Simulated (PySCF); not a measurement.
The aim was a calculation of scandium atom (Sc), doublet with M06/def2-SV(P) (PySCF).

Here is a job for PySCF.
```python
from pyscf import gto, scf, dft

mol = gto.M(
    atom='''
Sc    0.00000000    0.00000000    0.00000000
''',
    basis='def2-sv(p)',
    spin=1,
    verbose=4,
)

mf = dft.UKS(mol)
mf.xc = 'm06'
mf.kernel
print('E =', mf.e_tot)
```

What the program printed (banner, timings and long lists left out):

```
PySCF version 2.14.0

[INPUT] verbose = 4
[INPUT] num. atoms = 1
[INPUT] num. electrons = 21
[INPUT] charge = 0
[INPUT] spin (= nelec alpha-beta = 2S) = 1
[INPUT] symmetry False subgroup None
[INPUT] Mole.unit = angstrom
[INPUT] Symbol           X                Y                Z      unit          X                Y                Z       unit  Magmom
[INPUT]  1 Sc     0.000000000000   0.000000000000   0.000000000000 AA    0.000000000000   0.000000000000   0.000000000000 Bohr   0.0

nuclear repulsion = 0
number of shells = 10
number of NR pGTOs = 66
number of NR cGTOs = 24
basis = def2-sv(p)
ecp = {}
E = 0
```

### Question
Why isn't this the intended calculation, and what should change?

### Answer
mf.kernel was named but not called. No SCF is run; the script ends without an error and prints an energy of 0. Mend: mf.kernel().
```diff
 mf.xc = 'm06'
-mf.kernel
-print('E =', mf.e_tot)
+mf.kernel()
```
The mended run converges to -760.47258 Eh.
